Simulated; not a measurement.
Reactions of `[CH3][AlH][SiH2]Cl`.

Computed with an electronic-structure code on PBE0-D4/def2-TZVP structures; ΔE is electronic, products minus reactants. CBS: MP2 limit from def2 TZ/QZ plus the TZ coupled-cluster correction, frozen cores. This one scheme is used for every species. Functionals use def2-TZVPP. Elements past krypton have def2 core potentials. For Br, Sn outer-core shells are correlated without core-valence functions, which leaves a few kJ/mol of doubt a bond. Scalar relativity is left out up to krypton. Each species was taken in one conformer, which may not be the lowest. Close contacts that the SMILES don't draw, and that count in the energies: Br···Al 2.67 Å in `[CH3][AlH][SiH2]Br`; H···Al 1.98 Å in `[CH3][AlH][SiH2]S[SiH3]`.

```csv
reaction,r2SCAN-D4 (kJ/mol),PBE-D4 (kJ/mol),PBE0-D4 (kJ/mol),CCSD(T)/CBS(def2) (kJ/mol)
`[CH3][AlH][SiH2]Cl` → `[CH3][AlH][Cl]` + `[SiH2]`,178,175,179,157
`[CH3][AlH][SiH2]Cl` + H–F → `[F][AlH][SiH2]Cl` + CH₄,-196,-184,-183,-191
`[CH3][AlH][SiH2]Cl` + `CO[SiH2]OC` → `CO[SiH2][AlH][CH3]` + `CO[SiH2]Cl`,19,18,19,20
`[CH3][AlH][SiH2]Cl` + H₂ → `[CH3][AlH][SiH3]` + HCl,75,71,70,72
`[CH3][AlH][SiH2]Cl` + `[NH2][AlH2]` → `[CH3][AlH][NH][AlH2]` + `[SiH3]Cl`,-96,-79,-84,-99
`[CH3][AlH][SiH2]Cl` + HBr → `[CH3][AlH][SiH2]Br` + HCl,-11,-13,-11,-9
`[CH3][AlH][SiH2]Cl` → `[CH3][AlH2]` + `[SiH]Cl`,218,207,217,201
`[CH3][AlH][SiH2]Cl` + `C#CCCl` → `ClC[SiH2]Cl` + `C#[C][AlH][CH3]`,-89,-70,-75,-95
`[CH3][AlH][SiH2]Cl` + `Cl[CH2][SnH3]` → `[CH3][AlH][SiH2][SnH3]` + `ClCCl`,93,82,88,100
`[CH3][AlH][SiH2]Cl` + `N[SiH2]CS[SiH3]` → `[CH3][AlH][SiH2]S[SiH3]` + `N[SiH2]CCl`,21,16,19,26
```

Largest T1 diagnostic: 0.014, for `[SiH2]`.

Wall-clock times of runs on species here (2 to 14 atoms): PBE-D4/def2-TZVPP single point (28 runs), 0.1 to 7 s each on 2 to 4 threads, plus one NVIDIA H100 GPU for one of the runs; PBE0-D4/def2-TZVP vibrational analysis (24 runs), 0.15 s to 5.8 min each on 2 to 4 threads. They ran on various AMD EPYC, Arm Neoverse and Intel Xeon processors (where recorded). Some hosts and some GPUs were shared with other jobs. The program was a development build.
